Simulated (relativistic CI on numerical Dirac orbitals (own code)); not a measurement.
# Level scheme of Rf LXIII

These numbers are calculated, not measured: Dirac-Coulomb-Breit CI, orbitals from a KLI potential per configuration, model QED (radiative potential, 1s self-energy scaled to tabulated hydrogen-like ionisation energies), unscaled Slater integrals (own radial code, finite nucleus).

Configuration list (outside the closed core [Ar] 3d10): 4s2 4p6 4d6, 4s2 4p6 4d5 4f, 4s2 4p5 4d7, 4s2 4p5 4d6 4f, 4s 4p6 4d7, 4s 4p6 4d6 4f, 4s2 4p6 4d5 5s, 4s2 4p6 4d4 4f 5s, 4s2 4p6 4d5 5d, 4s2 4p6 4d5 6s, 4s 4p6 4d6 5s, 4p6 4d8, 4p5 4d9, 4p5 4d8 4f, 4s2 4p6 4d4 5s2, 4s2 4p6 4d3 4f 5s2, 4s2 4p5 4d4 4f 5s2, 4s 4p6 4d4 4f 5s2. Double excitations out of closed p, d and f shells are left out; levels of such configurations are missing from the list, as are those of other unlisted configurations, and high levels can miss mixing partners.

The lowest level is 4s2 4p6 4d6 3F_4, with 42 % of that term; Hund's rules for 4s2 4p6 4d6 give 5D with J = 4, of which the calculation keeps J, while another term leads.

| No. | Configuration | Term | J | E (eV) | % | Next component (%) | Lifetime (s) |
| --- | --- | --- | --- | --- | --- | --- | --- |
| 1 | 4s2 4p6 4d6 | 3F | 4 | 0.000 | 42 | 23 5D |  |
| 2 | 4s2 4p6 4d6 | 3P | 2 | 5.544 | 35 | 23 3D | 3.98e+01 |
| 3 | 4s2 4p6 4d6 | 3P | 0 | 19.947 | 59 | 31 1S | 8.72e-02 |
| 4 | 4s2 4p6 4d6 | 5D | 3 | 101.601 | 53 | 29 3F | 7.44e-08 |
| 5 | 4s2 4p6 4d6 | 5D | 4 | 101.754 | 46 | 23 3H | 8.60e-08 |
| 6 | 4s2 4p6 4d6 | 5D | 1 | 105.252 | 39 | 31 3P | 6.38e-08 |
| 7 | 4s2 4p6 4d6 | 3G | 5 | 107.165 | 62 | 37 3H | 3.92e-07 |
| 8 | 4s2 4p6 4d6 | 3H | 6 | 107.199 | 62 | 37 1I | 4.48e-04 |
| 9 | 4s2 4p6 4d6 | 3F | 2 | 112.364 | 46 | 27 3P | 1.38e-07 |
| 10 | 4s2 4p6 4d6 | 3D | 3 | 113.500 | 34 | 24 3G | 2.43e-07 |
| 11 | 4s2 4p6 4d6 | 3P | 0 | 118.834 | 53 | 40 1S | 1.12e-05 |
| 12 | 4s2 4p6 4d6 | 3P | 1 | 123.246 | 75 | 20 3D | 1.75e-07 |
| 13 | 4s2 4p6 4d6 | 1G | 4 | 123.341 | 50 | 25 3F | 5.03e-06 |
| 14 | 4s2 4p6 4d6 | 3F | 3 | 124.078 | 59 | 35 1F | 3.54e-07 |
| 15 | 4s2 4p6 4d6 | 1D | 2 | 124.446 | 30 | 25 3P | 9.78e-07 |
| 16 | 4s2 4p6 4d6 | 5D | 2 | 206.990 | 66 | 20 3P | 3.74e-08 |
| 17 | 4s2 4p6 4d6 | 5D | 0 | 208.916 | 67 | 31 1S | 3.33e-08 |
| 18 | 4s2 4p6 4d6 | 3H | 4 | 210.728 | 41 | 33 3F | 4.89e-08 |
| 19 | 4s2 4p6 4d6 | 5D | 3 | 212.392 | 38 | 18 3G | 5.06e-08 |
| 20 | 4s2 4p6 4d6 | 3H | 5 | 213.658 | 62 | 37 3G | 8.07e-08 |
| 21 | 4s2 4p6 4d6 | 1I | 6 | 215.851 | 62 | 37 3H | 1.43e-07 |
| 22 | 4s2 4p6 4d6 | 3F | 3 | 218.573 | 43 | 34 3G | 7.26e-08 |
| 23 | 4s2 4p6 4d6 | 3D | 1 | 219.056 | 51 | 37 3P | 5.92e-08 |
| 24 | 4s2 4p6 4d6 | 1G | 4 | 220.894 | 47 | 40 3G | 1.03e-07 |
| 25 | 4s2 4p6 4d6 | 3F | 2 | 221.953 | 35 | 30 3P | 9.03e-08 |
| 26 | 4s2 4p6 4d6 | 3F | 2 | 230.545 | 62 | 23 3P | 5.73e-08 |
| 27 | 4s2 4p6 4d6 | 3F | 4 | 233.219 | 62 | 33 1G | 9.56e-08 |
| 28 | 4s2 4p6 4d6 | 1D | 2 | 244.371 | 71 | 12 3P | 1.14e-07 |
| 29 | 4s2 4p6 4d6 | 1S | 0 | 257.259 | 76 | 22 3P | 8.83e-08 |
| 30 | 4s2 4p6 4d6 | 3P | 1 | 317.502 | 56 | 43 5D | 2.49e-08 |
| 31 | 4s2 4p6 4d6 | 1G | 4 | 325.631 | 33 | 25 3F | 3.76e-08 |
| 32 | 4s2 4p6 4d6 | 3P | 2 | 329.377 | 26 | 25 1D | 3.85e-08 |
| 33 | 4s2 4p6 4d6 | 3F | 3 | 330.766 | 35 | 22 1F | 3.99e-08 |
| 34 | 4s2 4p6 4d5 4f | 3H° | 4 | 333.821 | 21 | 20 3G° | 8.35e-11 |
| 35 | 4s2 4p6 4d5 4f | 3G° | 3 | 336.105 | 20 | 20 3F° | 8.37e-11 |
| 36 | 4s2 4p6 4d5 4f | 3F° | 2 | 338.702 | 25 | 18 3D° | 3.72e-10 |
| 37 | 4s2 4p6 4d5 4f | 3H° | 5 | 342.369 | 19 | 18 3I° | 1.98e-08 |
| 38 | 4s2 4p6 4d5 4f | 3D° | 1 | 344.003 | 25 | 23 5D° | 6.56e-11 |
| 39 | 4s2 4p6 4d5 4f | 3P° | 0 | 345.693 | 46 | 38 5D° | 5.31e-09 |
| 40 | 4s2 4p6 4d5 4f | 3F° | 4 | 371.783 | 26 | 17 3G° | 1.66e-11 |
| 41 | 4s2 4p6 4d5 4f | 3H° | 6 | 374.064 | 29 | 25 5G° | 1.52e-09 |
| 42 | 4s2 4p6 4d5 4f | 3D° | 2 | 376.696 | 20 | 15 3P° | 1.27e-11 |
| 43 | 4s2 4p6 4d5 4f | 3G° | 5 | 380.938 | 19 | 12 3H° | 3.78e-12 |
| 44 | 4s2 4p6 4d5 4f | 3D° | 3 | 383.361 | 16 | 16 3F° | 4.71e-12 |
| 45 | 4s2 4p5 4d7 | 5G° | 6 | 392.367 | 54 | 36 3H° | 3.90e-11 |
| 46 | 4s2 4p6 4d5 4f | 3D° | 1 | 396.766 | 28 | 22 3P° | 3.20e-12 |
| 47 | 4s2 4p5 4d7 | 3P° | 0 | 397.477 | 59 | 33 1S° | 3.87e-11 |
| 48 | 4s2 4p5 4d7 | 3G° | 5 | 401.269 | 31 | 23 5F° | 1.69e-12 |
| 49 | 4s2 4p5 4d7 | 3D° | 3 | 401.623 | 39 | 13 3F° | 3.02e-12 |
| 50 | 4s2 4p5 4d7 | 3F° | 4 | 409.178 | 48 | 21 5D° | 4.88e-12 |
| 51 | 4s2 4p5 4d7 | 3P° | 2 | 410.117 | 31 | 24 1D° | 6.09e-12 |
| 52 | 4s2 4p5 4d7 | 3F° | 4 | 413.151 | 33 | 15 5D° | 2.08e-12 |
| 53 | 4s2 4p5 4d7 | 3P° | 2 | 413.792 | 25 | 17 1D° | 1.97e-12 |
| 54 | 4s2 4p5 4d7 | 3D° | 3 | 415.571 | 26 | 11 4s2 4p6 4d5 4f 3D° | 1.75e-12 |
| 55 | 4s2 4p5 4d7 | 3P° | 1 | 420.608 | 20 | 14 1P° | 1.76e-12 |
| 56 | 4s2 4p5 4d7 | 3D° | 3 | 420.661 | 45 | 12 3F° | 3.98e-12 |
| 57 | 4s2 4p5 4d7 | 1P° | 1 | 429.958 | 24 | 22 3D° | 2.32e-12 |
| 58 | 4s2 4p6 4d6 | 3P | 0 | 432.652 | 62 | 21 1S | 2.10e-08 |
| 59 | 4s2 4p6 4d5 4f | 3H° | 4 | 432.716 | 21 | 20 5I° | 1.25e-10 |
| 60 | 4s2 4p6 4d5 4f | 3G° | 3 | 433.751 | 21 | 18 5F° | 4.46e-11 |
| 61 | 4s2 4p6 4d5 4f | 7F° | 2 | 435.227 | 23 | 21 3F° | 3.64e-11 |
| 62 | 4s2 4p6 4d5 4f | 3D° | 1 | 436.839 | 25 | 22 7F° | 8.45e-12 |
| 63 | 4s2 4p6 4d5 4f | 5D° | 0 | 436.917 | 30 | 28 7F° | 8.53e-11 |
| 64 | 4s2 4p6 4d5 4f | 3H° | 5 | 437.095 | 23 | 22 5I° | 9.61e-11 |
| 65 | 4s2 4p6 4d5 4f | 3I° | 6 | 437.173 | 29 | 29 3K° | 1.49e-10 |
| 66 | 4s2 4p6 4d5 4f | 3I° | 5 | 438.497 | 19 | 18 3G° | 2.11e-10 |
| 67 | 4s2 4p6 4d5 4f | 5H° | 3 | 439.168 | 22 | 21 5G° | 1.78e-11 |
| 68 | 4s2 4p6 4d5 4f | 3G° | 4 | 439.912 | 21 | 19 5H° | 5.12e-11 |
| 69 | 4s2 4p6 4d5 4f | 5G° | 2 | 440.130 | 45 | 18 3F° | 2.19e-10 |
| 70 | 4s2 4p6 4d5 4f | 3K° | 7 | 440.610 | 31 | 21 3L° | 7.25e-10 |

Energies count from the lowest computed level; ° marks odd parity; lifetimes are radiative, by E1, M1, E2, M2, E3 decay to levels of this space only.

The mean weight of the leading LS term, summed over parents, in these 70 levels is 40 %, and that of the leading jj configuration (from the same eigenvectors) 94 %, so jj coupling describes them better and the LS labels are nominal.

At this charge energies of transitions that change n are usually good to better than 1 %, and those within a shell (Δn = 0) to a few per cent.

LS names give the leading component of a level, which can be under half, so a name can repeat, a term be missing and a line seem to break the LS rules.

The run behind this took 8.7 s of wall time on one thread of Intel Xeon 6975P-C (Granite Rapids). The host was shared, so the time is rough.
